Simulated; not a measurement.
All-electron atom: Bk+ in [Hg] 5f9 6p5.5 7s1 7p0.5 (fractional occupations, a model configuration). Calculated with a radial shooting solver on a logarithmic mesh with Libxc functionals: scalar-relativistic Kohn-Sham, LDA (Slater exchange, Perdew-Wang correlation), spin-polarised, spherical densities, finite nucleus; open shells are filled with parallel spins first (spin-orbit coupling, left out, can overturn this in heavy ions); Fermi nuclear charge, rms radius 5.82 fm (estimated from 0.836 A^(1/3) + 0.57 fm).

Unscreened Slater integrals over Kohn-Sham orbitals (cm^-1). They are taken over the spin-up orbitals. Empty in this configuration: 6d.

\begin{tabular}{lr}
integral & value \\ \hline
F0(7p,7p) & 42731 \\
F2(7p,7p) & 23609 \\
F0(7p,7s) & 47964 \\
G1(7p,7s) & 26444 \\
F0(7p,5f) & 54973 \\
F2(7p,5f) & 9076.4 \\
G2(7p,5f) & 2418.9 \\
G4(7p,5f) & 2151.1 \\
F0(7p,6p) & 53690 \\
F2(7p,6p) & 12536 \\
G0(7p,6p) & 2222.7 \\
G2(7p,6p) & 3059.3 \\
F0(7p,6d) & 50208 \\
F2(7p,6d) & 20278 \\
G1(7p,6d) & 14203 \\
G3(7p,6d) & 10326 \\
F0(7s,7s) & 57426 \\
F0(7s,5f) & 72285 \\
G3(7s,5f) & 4501.7 \\
F0(7s,6p) & 69973 \\
G1(7s,6p) & 7471.8 \\
F0(7s,6d) & 62541 \\
G2(7s,6d) & 25407 \\
F0(5f,5f) & 166570 \\
F2(5f,5f) & 81581 \\
F4(5f,5f) & 52895 \\
F6(5f,5f) & 38704 \\
F0(5f,6p) & 133780 \\
F2(5f,6p) & 59198 \\
G2(5f,6p) & 39852 \\
G4(5f,6p) & 29150 \\
F0(5f,6d) & 90081 \\
F2(5f,6d) & 27538 \\
F4(5f,6d) & 14297 \\
G1(5f,6d) & 16036 \\
G3(5f,6d) & 11705 \\
G5(5f,6d) & 8722.8 \\
F0(6p,6p) & 119120 \\
F2(6p,6p) & 64936 \\
F0(6p,6d) & 86113 \\
F2(6p,6d) & 38377 \\
G1(6p,6d) & 40250 \\
G3(6p,6d) & 25025 \\
F0(6d,6d) & 71607 \\
F2(6d,6d) & 37147 \\
F4(6d,6d) & 24365 \\
\end{tabular}

Derived for the open shells (J is the average intra-shell exchange parameter used in DFT+U). 5f: F4/F2 = 0.648, F6/F2 = 0.474, J = (286 F2 + 195 F4 + 250 F6)/6435 = 6732 cm^-1. 6p: J = F2/5 = 12990 cm^-1. 7p: J = F2/5 = 4722 cm^-1.

Run time: the run behind this took 0.46 s on one thread (processor not recorded).
